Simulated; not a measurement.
Values are calculated unless marked as measured or tabulated.
Species: Ce. Configuration: [Xe] 4f1 5d1 6s2. Code: a radial shooting solver on a logarithmic mesh with Libxc functionals. Model: scalar-relativistic Kohn-Sham, PBE, spin-polarised, spherical densities, point nucleus; open shells are filled with parallel spins first (spin-orbit coupling, left out, can overturn this in heavy ions).

Local quantities along the radius. ELF = 1/(1 + alpha^2) is the electron localisation function; alpha = (tau - tau_W)/tau_unif compares the Pauli kinetic energy density with that of the uniform gas (summed over spins); 4 pi r^2 rho is in e/bohr. tau is taken from the large components.

r (bohr)	ELF	alpha	4 pi r^2 rho
0.001012	0.999	0.02380	2.831
0.001382	0.999	0.02424	4.771
0.001873	0.999	0.02549	7.814
0.002559	0.999	0.02799	12.69
0.003468	0.999	0.03226	19.80
0.004738	0.998	0.03986	30.06
0.006472	0.997	0.05365	43.25
0.008772	0.994	0.07963	57.54
0.01198	0.982	0.1368	70.25
0.01624	0.932	0.2703	76.21
0.02219	0.726	0.6145	73.47
0.03007	0.398	1.231	67.53
0.04108	0.349	1.366	70.96
0.05568	0.600	0.8169	88.12
0.07606	0.748	0.5805	100.3
0.1031	0.568	0.8717	87.41
0.1408	0.332	1.419	73.32
0.1909	0.605	0.8079	84.01
0.2607	0.750	0.5770	76.62
0.3562	0.312	1.486	39.76
0.4828	0.388	1.256	32.59
0.6595	0.760	0.5627	35.01
0.8939	0.476	1.049	19.16
1.221	0.316	1.470	9.729
1.655	0.694	0.6635	7.033
2.261	0.467	1.068	3.266
3.064	0.170	2.207	1.301
4.186	0.506	0.9888	0.7387
5.673	0.778	0.5336	0.3147
7.751	0.603	0.8120	0.06085
10.5	0.106	2.899	0.004822
14.35	0.001	28.26	0.0001025

On this mesh the ELF has minima near r = 0.035, 0.14, 0.41, 1.0, 3.1 bohr, which separate the shells, and maxima near 0.076 (0.75), 0.26 (0.75), 0.66 (0.76), 1.7 (0.69), 5.7 (0.78).

The run behind this needed 0.3 s on one thread of Intel Xeon Platinum 8488C. The host was shared with other jobs.
